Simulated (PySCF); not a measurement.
## Computed vibrations of [Er(Cp)2]+

[Er(Cp)2]+ (singlet in the valence; each metal's 4f electrons, 11 of them, lie in its core potential, out of spins and levels). PySCF 2.14.0, RKS PBE, Er lcecp-1-SVP with ECP57, C def2-SVP, H def2-SVP; non-relativistic Hamiltonian with scalar-relativistic core potentials where named; density fitting; no spin-orbit coupling. Central differences of gradients.

```xyz
21

Er    0.0000    0.0000    0.0000
C     0.0000    1.2169    2.2960
C    -1.1573    0.3760    2.2960
C    -0.7153   -0.9845    2.2960
C     0.7153   -0.9845    2.2960
C     1.1573    0.3760    2.2960
H     0.0000    2.3154    2.3469
H    -2.2021    0.7155    2.3469
H    -1.3610   -1.8732    2.3469
H     1.3609   -1.8732    2.3469
H     2.2021    0.7155    2.3469
C     0.0000   -1.2169   -2.2960
C    -1.1573   -0.3760   -2.2960
C    -0.7153    0.9845   -2.2960
C     0.7153    0.9845   -2.2960
C     1.1573   -0.3760   -2.2960
H     0.0000   -2.3154   -2.3469
H    -2.2021   -0.7155   -2.3469
H    -1.3609    1.8732   -2.3469
H     1.3610    1.8732   -2.3469
H     2.2021   -0.7155   -2.3469
```

Run from Python with OMP_NUM_THREADS=4. Where DIIS fails, smearing, a level shift and second-order steps follow.
It took 2.7 min on 4 threads of Arm Neoverse V2, with other jobs on the host.

Question: What are the harmonic wavenumbers and infrared intensities?

Answer: Modes are labelled in D5d; negative numbers are unstable modes, those under 60 cm⁻¹ near the noise; a finer grid moves soft modes by up to 10 cm⁻¹.
```json
{"cm⁻¹": "-65", "km/mol": "–", "symmetry": "e1u"}
{"cm⁻¹": "-65", "km/mol": "–", "symmetry": "e1u"}
{"cm⁻¹": "-28", "km/mol": "–", "symmetry": "a1u"}
{"cm⁻¹": "241", "km/mol": "0.2", "symmetry": "e1u"}
{"cm⁻¹": "241", "km/mol": "0.2", "symmetry": "e1u"}
{"cm⁻¹": "250", "km/mol": "0.0", "symmetry": "a1g"}
{"cm⁻¹": "258", "km/mol": "0.0", "symmetry": "e1g"}
{"cm⁻¹": "258", "km/mol": "0.0", "symmetry": "e1g"}
{"cm⁻¹": "300", "km/mol": "60.5", "symmetry": "a2u"}
{"cm⁻¹": "589", "km/mol": "0.0", "symmetry": "e2u"}
{"cm⁻¹": "589", "km/mol": "0.0", "symmetry": "e2u"}
{"cm⁻¹": "598", "km/mol": "0.0", "symmetry": "e2g"}
{"cm⁻¹": "598", "km/mol": "0.0", "symmetry": "e2g"}
{"cm⁻¹": "794", "km/mol": "331.4", "symmetry": "a2u"}
{"cm⁻¹": "797", "km/mol": "0.0", "symmetry": "e1g"}
{"cm⁻¹": "797", "km/mol": "0.0", "symmetry": "e1g"}
{"cm⁻¹": "798", "km/mol": "0.0", "symmetry": "a1g"}
{"cm⁻¹": "800", "km/mol": "9.1", "symmetry": "e1u"}
{"cm⁻¹": "800", "km/mol": "9.1", "symmetry": "e1u"}
{"cm⁻¹": "818", "km/mol": "0.0", "symmetry": "e2u"}
{"cm⁻¹": "818", "km/mol": "0.0", "symmetry": "e2u"}
{"cm⁻¹": "821", "km/mol": "0.0", "symmetry": "e2g"}
{"cm⁻¹": "821", "km/mol": "0.0", "symmetry": "e2g"}
{"cm⁻¹": "887", "km/mol": "0.0", "symmetry": "e2u"}
{"cm⁻¹": "887", "km/mol": "0.0", "symmetry": "e2u"}
{"cm⁻¹": "893", "km/mol": "0.0", "symmetry": "e2g"}
{"cm⁻¹": "893", "km/mol": "0.0", "symmetry": "e2g"}
{"cm⁻¹": "997", "km/mol": "0.0", "symmetry": "e1g"}
{"cm⁻¹": "997", "km/mol": "0.0", "symmetry": "e1g"}
{"cm⁻¹": "997", "km/mol": "44.9", "symmetry": "e1u"}
{"cm⁻¹": "997", "km/mol": "44.9", "symmetry": "e1u"}
{"cm⁻¹": "1040", "km/mol": "0.0", "symmetry": "e2u"}
{"cm⁻¹": "1040", "km/mol": "0.0", "symmetry": "e2u"}
{"cm⁻¹": "1042", "km/mol": "0.0", "symmetry": "e2g"}
{"cm⁻¹": "1042", "km/mol": "0.0", "symmetry": "e2g"}
{"cm⁻¹": "1115", "km/mol": "5.4", "symmetry": "a2u"}
{"cm⁻¹": "1117", "km/mol": "0.0", "symmetry": "a1g"}
{"cm⁻¹": "1227", "km/mol": "0.0", "symmetry": "a2g"}
{"cm⁻¹": "1227", "km/mol": "0.0", "symmetry": "a1u"}
{"cm⁻¹": "1369", "km/mol": "0.0", "symmetry": "e2u"}
{"cm⁻¹": "1369", "km/mol": "0.0", "symmetry": "e2u"}
{"cm⁻¹": "1374", "km/mol": "0.0", "symmetry": "e2g"}
{"cm⁻¹": "1374", "km/mol": "0.0", "symmetry": "e2g"}
{"cm⁻¹": "1419", "km/mol": "4.6", "symmetry": "e1u"}
{"cm⁻¹": "1419", "km/mol": "4.6", "symmetry": "e1u"}
{"cm⁻¹": "1420", "km/mol": "0.0", "symmetry": "e1g"}
{"cm⁻¹": "1420", "km/mol": "0.0", "symmetry": "e1g"}
{"cm⁻¹": "3147", "km/mol": "0.0", "symmetry": "e2u"}
{"cm⁻¹": "3147", "km/mol": "0.0", "symmetry": "e2u"}
{"cm⁻¹": "3147", "km/mol": "0.0", "symmetry": "e2g"}
{"cm⁻¹": "3147", "km/mol": "0.0", "symmetry": "e2g"}
{"cm⁻¹": "3160", "km/mol": "25.8", "symmetry": "e1u"}
{"cm⁻¹": "3160", "km/mol": "25.8", "symmetry": "e1u"}
{"cm⁻¹": "3160", "km/mol": "0.0", "symmetry": "e1g"}
{"cm⁻¹": "3160", "km/mol": "0.0", "symmetry": "e1g"}
{"cm⁻¹": "3170", "km/mol": "7.3", "symmetry": "a2u"}
{"cm⁻¹": "3170", "km/mol": "0.0", "symmetry": "a1g"}
```

Question: Is this a minimum?

Answer: No: 3 unstable; the lowest moves the atoms so:
```
Er   0.01  0.12  0.00
C   -0.02 -0.16  0.14
C   -0.02 -0.16  0.03
C   -0.02 -0.16 -0.12
C   -0.02 -0.16 -0.10
C   -0.02 -0.16  0.06
H   -0.02 -0.16  0.27
H   -0.02 -0.16  0.05
H   -0.02 -0.16 -0.23
H   -0.02 -0.16 -0.20
H   -0.02 -0.16  0.11
C   -0.02 -0.16  0.14
C   -0.02 -0.16  0.06
C   -0.02 -0.16 -0.10
C   -0.02 -0.16 -0.12
C   -0.02 -0.16  0.03
H   -0.02 -0.16  0.27
H   -0.02 -0.16  0.11
H   -0.02 -0.16 -0.20
H   -0.02 -0.16 -0.23
H   -0.02 -0.16  0.05
```

An lcecp potential fixes the number of 4f electrons, so in runs with it no electron can move into or out of that shell.
